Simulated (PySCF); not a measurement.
Two species compared at the same levels of theory.

First species: C6H5FSi.
InChI=1S/C6H5FSi/c1-3-5-6(7)8(5)4-2/h1-2,5-6,8H/t5-,6-,8-/m1/s1

Second species: 2,2,2-trifluoroethyl acetate, C4H5F3O2.
SMILES: `CC(=O)OCC(F)(F)F`

Levels: wB97X-D/def2-SVPD for dipole moment, HOMO energy, LUMO energy, HOMO–LUMO gap, static isotropic polarisability and electronic spatial extent ⟨r²⟩ about the centre of nuclear charge; TDDFT wB97X-D/def2-SVPD for lowest singlet excitation; TDA wB97X-D/def2-SVPD for lowest triplet excitation (Tamm–Dancoff); GFN2-xTB for rotational constant A and rotational constant C. Geometries: GFN2-xTB. Each structure is a single optimised conformer of the isolated species, non-relativistic unless stated; the electronic structure was computed with PySCF and density fitting.

Dipoles, sizes and rotational constants follow the conformer. The torsions of the flexible species, by atom-mapped SMILES:
- `[CH3:1][C:2](=[O:3])[O:4][CH2:5][C:6]([F:7])([F:8])[F:9]`: C1–C2–O4–C5 176°, C2–O4–C5–C6 -106°, O4–C5–C6–F7 -66°

Values for the first species:

- Dipole moment: 2.12 D
- HOMO energy: -8.54 eV
- LUMO energy: 0.74 eV
- HOMO–LUMO gap: 9.28 eV
- Lowest singlet excitation: 5.39 eV
- Lowest triplet excitation (Tamm–Dancoff): 4.25 eV
- Static isotropic polarisability: 94.0 au
- Electronic spatial extent ⟨r²⟩ about the centre of nuclear charge: 1106 bohr²
- Rotational constant A: 2.066 GHz
- Rotational constant C: 1.182 GHz

Q: Estimate the same properties for the second species, and the change in each.

A: 
| property | first | second | second less first |
| --- | --- | --- | --- |
| dipole moment | 2.12 D | 2.55 D | +0.43 D |
| HOMO energy | -8.54 eV | -10.62 eV | -2.08 eV |
| LUMO energy | 0.74 eV | 1.58 eV | +0.84 eV |
| HOMO–LUMO gap | 9.28 eV | 12.20 eV | +2.92 eV |
| lowest singlet excitation | 5.39 eV | 6.06 eV | +0.67 eV |
| lowest triplet excitation (Tamm–Dancoff) | 4.25 eV | 5.59 eV | +1.34 eV |
| static isotropic polarisability | 94.0 au | 58.1 au | -35.9 au |
| electronic spatial extent ⟨r²⟩ about the centre of nuclear charge | 1106 bohr² | 1286 bohr² | +180 bohr² |
| rotational constant A | 2.066 GHz | 3.386 GHz | +1.320 GHz |
| rotational constant C | 1.182 GHz | 0.890 GHz | -0.292 GHz |

On the first: The polarisability is 13.93 Å³ as a volume (1 au = 0.148185 Å³), or 1.47 au for each of the 64 electrons. The vertical singlet–triplet gap S1 − T1 is 1.14 eV (TDDFT singlet less Tamm–Dancoff triplet; S1: HOMO→LUMO+1, weight 0.65; T1: HOMO→LUMO, weight 0.83).

On the second: In atomic units the dipole is 1.00 e·bohr (1 au = 2.5417 D). No computed singlet falls in the visible range (750 to 380 nm, 1.65 to 3.26 eV); S1 lies 2.80 eV above its blue end.

Time and hardware: of two timed runs behind this (TDDFT wB97X-D/def2-SVPD; inputs of 13 to 14 atoms), the shorter needed 32 s of wall time and the longer 93 s, on one thread of Intel Xeon 6975P-C (where recorded). Some hosts were shared with other jobs, which can slow a run.
